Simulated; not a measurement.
Md45+, configuration [Kr] 4d10 4f10 (the NIST ground configuration).

All-electron calculation, scalar-relativistic Kohn-Sham, BLYP, spin-polarised, spherical densities, finite nucleus; open shells are filled with parallel spins first (spin-orbit coupling, left out, can overturn this in heavy ions); Fermi nuclear charge, rms radius 5.89 fm (estimated from 0.836 A^(1/3) + 0.57 fm). Program: a radial shooting solver on a logarithmic mesh with Libxc functionals.

Energy parts (Ry):
part                        energy
total                  -68814.5974
kinetic                 85037.4077
electron-nucleus      -169889.1528
Hartree                 17010.8416
exchange-correlation     -973.6939

Orbitals (lengths in bohr, moments of r in powers of bohr; r(max) is where P^2 peaks):
orbital,occ.,eigenvalue (Ry),<1/r>,<r^4>,<r>,r(max)
1s down,1,-10883.77,146.7,1.170e-07,0.01181,0.006776
1s up,1,-10883.77,146.7,1.170e-07,0.01181,0.006776
2s up,1,-2220.756,34.67,0.00001522,0.04949,0.04153
2s down,1,-2220.738,34.67,0.00001522,0.04949,0.04153
2p up,3,-1803.887,27.28,0.00001543,0.04748,0.03658
2p down,3,-1803.869,27.28,0.00001542,0.04748,0.03658
3s up,1,-674.5149,12.68,0.0005288,0.1277,0.1183
3s down,1,-674.0470,12.69,0.0005279,0.1277,0.1182
3p up,3,-560.8963,10.65,0.0006793,0.1340,0.1234
3p down,3,-560.3799,10.65,0.0006779,0.1340,0.1234
3d up,5,-476.7725,9.753,0.0005283,0.1225,0.1013
3d down,5,-476.3669,9.760,0.0005266,0.1224,0.1013
4s up,1,-270.1042,5.714,0.009266,0.2682,0.2591
4s down,1,-269.4157,5.707,0.009291,0.2684,0.2591
4p up,3,-231.6965,4.936,0.01292,0.2899,0.2798
4p down,3,-231.0710,4.929,0.01296,0.2901,0.2799
4d up,5,-198.9986,4.504,0.01458,0.2944,0.2795
4d down,5,-198.3788,4.497,0.01465,0.2947,0.2796
4f up,7,-167.7722,4.206,0.01213,0.2758,0.2337
4f down,3,-167.0381,4.200,0.01224,0.2763,0.2340

The highest occupied level is 4f down at -2272.7 eV. Spin moment in Bohr magnetons: 4.

The run behind this needed 0.22 s of wall time on one thread (processor not recorded).
